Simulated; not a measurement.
All-electron atom: Rb+ in [Ar] 3d9.75 4s2 4p6 5s0.25 (fractional occupations, a model configuration). All-electron calculation, scalar-relativistic Kohn-Sham, PBE, spin-unpolarised, spherical densities, finite nucleus; Fermi nuclear charge, rms radius 4.2036 fm. Program: a radial shooting solver on a logarithmic mesh with Libxc functionals.

Normalised radial functions P(r) = r R(r), r in bohr:

```
   r/bohr * 3s (the largest magnitude, 1.56, reaches the edge; | marks zero)
 0.002436                             | *
 0.003276                             |  *
 0.004404                             |   *
 0.005874                             |    *
 0.007897                             |     *
  0.01053                             |      *
  0.01416                             |       *
  0.01904                             |        *
  0.02539                             |       *
  0.03414                             |     *
   0.0459                             | *
  0.06122                         *   |
  0.08231                   *         |
   0.1107              *              |
   0.1476                *            |
   0.1984                         *   |
   0.2647                             |         *
   0.3559                             |                       *
   0.4784                             |                          *
   0.6381                             |                    *
   0.8579                             |         *
    1.153                             |  *
    1.538                             |*
    2.068                             *
    2.781                             *
    3.709                             *
    4.987                             *
    6.651                             *
    8.942                             *
    12.02                             *
```

3s: eigenvalue -309.09 eV, 2 radial nodes at r = 0.0517, 0.217 bohr, <r> = 0.509 bohr, 90 % of the charge inside 0.756 bohr.

Run time: the calculation behind this took 0.09 s (wall time) on one thread (processor not recorded).
